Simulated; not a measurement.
All-electron atom: the bromine ion Br1.5+ in [Ar] 3d10 4s2 4p(up 2.5, down 1) (fractional occupations, a model configuration).

Calculated with a radial shooting solver on a logarithmic mesh with Libxc functionals: scalar-relativistic Kohn-Sham, LDA (Slater exchange, Perdew-Wang correlation), spin-polarised, spherical densities, finite nucleus; Fermi nuclear charge, rms radius 4.1629 fm.

Energy parts (Ry):
total: -5204.54631
kinetic: 5315.34336
electron-nucleus: -12515.02029
Hartree: 2171.61010
exchange-correlation: -176.47949

Orbitals (lengths in bohr, moments of r in powers of bohr; <r^-3> diverges for s and p1/2):
orbital  occ.  eigenvalue (Ry)  <r^-3>
1s up       1        -978.5218       -
1s down     1        -978.5131       -
2s up       1        -128.4831       -
2s down     1        -128.4775       -
2p up       3        -113.5903    1355
2p down     3        -113.5824    1355
3s up       1        -18.72034       -
3s down     1        -18.70900       -
3p up       3        -14.01807   197.2
3p down     3        -14.00518   197.3
3d up       5         -6.21123   23.32
3d down     5         -6.19462   23.38
4s up       1         -2.70163       -
4s down     1         -2.60847       -
4p up     2.5         -1.72300   18.16
4p down     1         -1.63309   17.95

The highest occupied level is 4p down at -22.219 eV. The density falls to 0.001 e/bohr^3 at r = 3.67 bohr. The spin density at the nucleus is -0.4026 e/bohr^3 (1s -0.1756, 2s 0.0361, 3s -0.0510, 4s -0.2121). Summed over all electrons, <r^2> = 27.95 bohr^2, which gives a Langevin (diamagnetic) susceptibility term of -22.1 x 10^-6 cm^3/mol. The electron density at the nucleus is 4.477e+04 e/bohr^3 (large components only). Spin moment in Bohr magnetons: 1.5.

The calculation behind this took 0.17 s of wall time on one thread (processor not recorded).
